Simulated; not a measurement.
Reactions of `C=NB(C)F`.

Program: an electronic-structure code. Geometries: PBE0-D4/def2-TZVP. ΔE: electronic, gas phase. CBS: MP2 limit from def2 TZ/QZ plus the TZ coupled-cluster correction, frozen cores. This one scheme is used for every species, atoms too. DFT in def2-TZVPP. Open shells (•) are unrestricted, without spin–orbit coupling. Spin–orbit coupling would lower the free atoms: a little for B, C, F. Elements past krypton have def2 core potentials. Bonds to Br, In are less sure, by a few kJ/mol each and by 10 to 20 or more in all where they break to atoms, as the def2 sets lack core-valence functions. Scalar relativity is left out up to krypton. Each species was taken in one conformer, which may not be the lowest.

```tsv
reaction	r2SCAN-D4 (eV)	ωB97X-V (eV)	CCSD(T)/CBS(def2) (eV)
`C=NB(C)F` + `CCCCS` → `C=NBF` + `CCCCCS`	0.56	0.51	0.52
`C=NB(C)F` + HBr → `C=NB(F)Br` + CH₄	-0.75	-0.70	-0.72
`C=NB(C)F` + NH₃ → `CB(N)F` + `C=N`	-0.41	-0.48	-0.47
`C=NB(C)F` + HCl → `C=NB(F)Cl` + CH₄	-0.85	-0.81	-0.79
`C=NB(C)F` + `F[SiH3]` → `CB(F)[SiH2]F` + `C=N`	1.21	1.12	1.14
`C=NB(C)F` → `C=NBF` + `[CH2]` (triplet)	4.81	5.12	5.02
`C=NB(C)F` → B• + 2 C• + F• + 5 H• + N•	43.47	43.34	43.12
`C=NB(C)F` + H₂ → `C=NBC` + H–F	1.11	1.10	1.02
`C=NB(C)F` + `[OH][InH][Br]` → `C[O][InH][Br]` + `C=NBF`	1.06	1.02	1.07
```

Largest T1 diagnostic: 0.014, for `C=NBC`.

Wall times of runs on species here: PBE0-D4/def2-TZVP vibrational analysis (18 runs), 0.15 s to 4.7 min each. They ran on 2 to 4 threads of various AMD EPYC, Arm Neoverse and Intel Xeon processors (where recorded). Some shared hosts; development build.
